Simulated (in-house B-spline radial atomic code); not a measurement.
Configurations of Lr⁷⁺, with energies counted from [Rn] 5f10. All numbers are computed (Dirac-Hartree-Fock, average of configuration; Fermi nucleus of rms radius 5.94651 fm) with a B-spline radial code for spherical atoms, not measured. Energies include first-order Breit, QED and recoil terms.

Occupations are held fixed; configurations that lie above the ionisation limit could autoionise.

| configuration | E - E(ref) (eV) | highest orbital | its <r> (bohr) |
| --- | --- | --- | --- |
| [Rn] 5f9 7d1 | 76.532 | 7d5/2 | 3.3 |
| [Xe] 4f14 5d10 5f10 6s2 6p5 7d1 | 84.308 | 7d5/2 | 3.32 |
| [Rn] 5f9 7g1 | 104.09 | 7g7/2 | 7.188 |
| [Xe] 4f14 5d10 5f10 6s2 6p5 7g1 | 111.64 | 7g7/2 | 7.249 |
| [Xe] 4f14 5d9 5f10 5g1 6s2 6p6 | 248.69 | 5g7/2 | 3.085 |
| [Xe] 4f14 5d9 5f10 6s2 6p6 9p1 | 259.09 | 9p3/2 | 6.404 |
| [Xe] 4f14 5d9 5f10 6s2 6p6 10g1 | 275.71 | 10g7/2 | 16.31 |

(1) Order these further configurations by energy, lowest first.
A. [Xe] 4f14 5d9 5f10 6s2 6p6 9s1
B. [Xe] 4f14 5d10 5f10 6s2 6p5 9s1
C. [Xe] 4f14 5d10 5f10 6s2 6p5 10s1
D. [Xe] 4f14 5d10 5f10 6s2 6p5 9g1
E. [Xe] 4f14 5d9 5f11 6s2 6p6

(2) How far above the reference does [Rn] 5f9 9s1 lie?

(3) How far above the reference does [Xe] 4f14 5d10 5f10 6s2 6p5 10g1 lie?

Results:

(1) B (101.25 eV), C (109.63 eV), D (119.08 eV), E (161.11 eV), A (255.61 eV).

(2) 93.678 eV; its least bound orbital is 9s1/2 with <r> = 5.633 bohr.

(3) 121.26 eV; its least bound orbital is 10g7/2 with <r> = 16.44 bohr.

Time and hardware: 15 timed runs behind this needed 1.3 to 2.1 s of wall time each (median 1.7 s), on one thread (processor not recorded).
